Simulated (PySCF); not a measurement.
Precursor series W Cl-NH2. Gas-phase values, no solvent. One relaxed conformer stands for each flexible species; it need not be the lowest.

The HOMO–LUMO gap from two functionals at the same geometries (r2SCAN-D4/def2-SVP), both in PySCF: PBE-D3(BJ)/def2-TZVP and TPSSh-D3(BJ)/def2-TZVP. 

| species | TPSSh-D3(BJ)/def2-TZVP (eV) |
|---|---|
| 0 of 6 Cl replaced by NH2 | 2.91 |
| 2 of 6 Cl replaced by NH2 ([W(Cl)4(NH2)2]) | 2.81 |
| 3 of 6 Cl replaced by NH2 ([W(Cl)3(NH2)3]) | 3.61 |
| 4 of 6 Cl replaced by NH2 ([W(Cl)2(NH2)4]) | 3.64 |

### Question
What does PBE-D3(BJ)/def2-TZVP give for each?

### Answer

- 0 of 6 Cl replaced by NH2: 2.13
- 2 of 6 Cl replaced by NH2 ([W(Cl)4(NH2)2]): 1.97
- 3 of 6 Cl replaced by NH2 ([W(Cl)3(NH2)3]): 2.74
- 4 of 6 Cl replaced by NH2 ([W(Cl)2(NH2)4]): 2.77
Over these rows, drawn at random from the members with no instability flagged (it was tested for open shells, ions and some series alone), PBE minus TPSSh-D3(BJ): mean -0.84 eV, from -0.87 eV to -0.79 eV.
